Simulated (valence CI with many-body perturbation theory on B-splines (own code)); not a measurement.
The numbers below are computed, except where a source is named.
Rg CVII: magnetic and hyperfine properties of the levels

Level of theory: configuration interaction combined with many-body perturbation theory (CI+MBPT): three valence electrons over a frozen Dirac-Fock core [He], a basis of 11 s, 11 p, 9 d, 7 f, 5 g, 2 h, 1 i functions for each j, with the one-electron correlation potential Σ1 (screened to all orders), the two-electron term Σ2, the three-electron term Σ3, Breit, model QED; selected single and double excitations, second order for the rest (own B-spline code, finite nucleus).

The last digits are not significant, and no measured levels were compared; by estimate large intervals hold to a few tenths of a per cent, small ones and those within an open d or f shell to about a per cent. The start configuration was taken from a lighter ion of the sequence.

A/g_I is the dipole constant over the nuclear g factor μ/I (μ in nuclear magnetons, uniformly magnetised nucleus), B/Q the quadrupole constant per barn. Both hold the static response of the core; the bare values leave it out. Large factors of s and p1/2 electrons are usually good to 5 to 10 %; those of open d and f shells near neutrality can be off by tens of per cent, and small factors of p3/2, d and f electrons come from cancelling terms and can be off by a factor of two or in sign, in half-filled shells by more. B is blank for J = 1/2, where it vanishes, and for nearly pure S terms. Energies count from the lowest level.

Levels are named by their leading jj configuration (3d3/2^4 stands for four electrons in 3d with j = 3/2), which in mixed levels can hold well under half, so a name can repeat and another be missing. Letters in brackets count levels of one name in rising energy.

| Level | E (Ry) | g | A/g_I (MHz) | A/g_I bare | B/Q (MHz/b) | B/Q bare |
| --- | --- | --- | --- | --- | --- | --- |
| (2s^2 2p1/2) J=1/2 | 0.0 | 0.527 | 1.01e+08 | 1.01e+08 |  |  |
| (2s 2p1/2^2) J=1/2 | 37.5 | 1.884 | 2.44e+08 | 2.42e+08 |  |  |
| (2s^2 2p3/2) J=3/2 | 799.6 | 1.247 | 3320000 | 3380000 | 7320000 | 7330000 |
| (2s 2p1/2 2p3/2) J=3/2 [a] | 823.4 | 1.561 | 5.01e+07 | 4.96e+07 | 5640000 | 5650000 |
| (2s 2p1/2 2p3/2) J=5/2 | 825.9 | 1.230 | 7.12e+07 | 7.07e+07 | 6940000 | 6950000 |
| (2s 2p1/2 2p3/2) J=3/2 [b] | 837.0 | 0.921 | 1650000 | 1990000 | 3390000 | 3390000 |
| (2s 2p1/2 2p3/2) J=1/2 | 837.5 | 1.274 | -1.10e+08 | -1.09e+08 |  |  |
| (2p1/2^2 2p3/2) J=3/2 | 874.7 | 1.251 | 3130000 | 3290000 | 7190000 | 7200000 |
| (2s 2p3/2^2) J=5/2 | 1625.5 | 1.369 | 5.19e+07 | 5.15e+07 | 363000 | 363000 |
| (2s 2p3/2^2) J=1/2 | 1640.4 | 1.859 | 2.46e+08 | 2.44e+08 |  |  |
| (2s 2p3/2^2) J=3/2 | 1640.6 | 1.124 | -4.54e+07 | -4.48e+07 | -297000 | -297000 |
| (2p1/2 2p3/2^2) J=3/2 | 1666.7 | 1.392 | -1.65e+07 | -1.63e+07 | 148000 | 148000 |
| (2p1/2 2p3/2^2) J=5/2 | 1667.5 | 1.104 | 2.28e+07 | 2.29e+07 | -13800 | -13800 |
| (2p1/2 2p3/2^2) J=1/2 | 1676.1 | 0.527 | 1.02e+08 | 1.01e+08 |  |  |
| (2s^2 3s) J=1/2 | 2219.5 | 1.945 | 7.25e+07 | 7.20e+07 |  |  |
| (2s^2 3p1/2) J=1/2 | 2230.5 | 0.620 | 3.16e+07 | 3.15e+07 |  |  |
| (2s 2p1/2 3s) J=1/2 [a] | 2241.8 | 2.337 | 1.51e+08 | 1.50e+08 |  |  |
| (2s 2p1/2 3s) J=3/2 | 2244.0 | 1.449 | 1.40e+08 | 1.39e+08 | -245000 | -246000 |
| (2s 2p1/2 3s) J=1/2 [b] | 2249.9 | 0.549 | 1.27e+08 | 1.27e+08 |  |  |
| (2s 2p1/2 3p1/2) J=1/2 [a] | 2250.5 | 0.185 | 254000 | 818000 |  |  |
| (2s 2p1/2 3p1/2) J=3/2 | 2252.5 | 1.003 | 1.26e+08 | 1.25e+08 | -232000 | -232000 |
| (2s 2p1/2 3p1/2) J=1/2 [b] | 2261.5 | 1.823 | 2.51e+08 | 2.48e+08 |  |  |
| (2p1/2^2 3s) J=1/2 | 2285.5 | 1.948 | 7.16e+07 | 7.10e+07 |  |  |
| (2p1/2^2 3p1/2) J=1/2 | 2292.9 | 0.609 | 3.21e+07 | 3.20e+07 |  |  |
| (2s^2 3p3/2) J=3/2 | 2466.9 | 1.296 | 1060000 | 1090000 | 2480000 | 2490000 |
| (2s^2 3d3/2) J=3/2 | 2473.4 | 0.762 | 690000 | 692000 | 492000 | 494000 |
| (2p3/2^3) J=3/2 | 2475.0 | 1.245 | 3180000 | 3340000 | -7390000 | -7400000 |
| (2s 2p1/2 3p3/2) J=3/2 [a] | 2489.1 | 1.387 | 1.17e+07 | 1.16e+07 | 2430000 | 2440000 |
| (2s 2p1/2 3p3/2) J=5/2 | 2491.5 | 1.258 | 7.02e+07 | 6.97e+07 | 2230000 | 2230000 |
| (2s 2p1/2 3p3/2) J=3/2 [b] | 2492.5 | 1.178 | 3.65e+07 | 3.63e+07 | 715000 | 716000 |
| (2s 2p1/2 3p3/2) J=1/2 | 2492.9 | 1.358 | -1.14e+08 | -1.13e+08 |  |  |
| (2s 2p1/2 3d3/2) J=3/2 [a] | 2494.6 | 0.588 | -1.54e+07 | -1.52e+07 | 467000 | 468000 |
| (2s 2p1/2 3d3/2) J=5/2 | 2497.0 | 0.939 | 6.99e+07 | 6.94e+07 | 251000 | 253000 |
| (2s 2p1/2 3d3/2) J=3/2 [b] | 2498.5 | 1.055 | 6.27e+07 | 6.21e+07 | 291000 | 292000 |
| (2s 2p1/2 3d3/2) J=1/2 | 2499.0 | 0.467 | -1.15e+08 | -1.14e+08 |  |  |
| (2s^2 3d5/2) J=5/2 | 2522.6 | 1.165 | 250000 | 250000 | 465000 | 467000 |
| (2p1/2^2 3p3/2) J=3/2 | 2530.9 | 1.294 | 634000 | 680000 | 2440000 | 2440000 |
| (2p1/2^2 3d3/2) J=3/2 | 2535.9 | 0.761 | 583000 | 582000 | 467000 | 468000 |
| (2s 2p1/2 3d5/2) J=5/2 [a] | 2544.0 | 1.280 | 1.39e+07 | 1.37e+07 | 454000 | 456000 |
| (2s 2p1/2 3d5/2) J=7/2 | 2546.4 | 1.175 | 4.99e+07 | 4.95e+07 | 209000 | 211000 |

Cost: the calculation behind this took 1.9 min of wall time on one thread of Arm Neoverse V1. The host was shared with other jobs, which can slow a run.
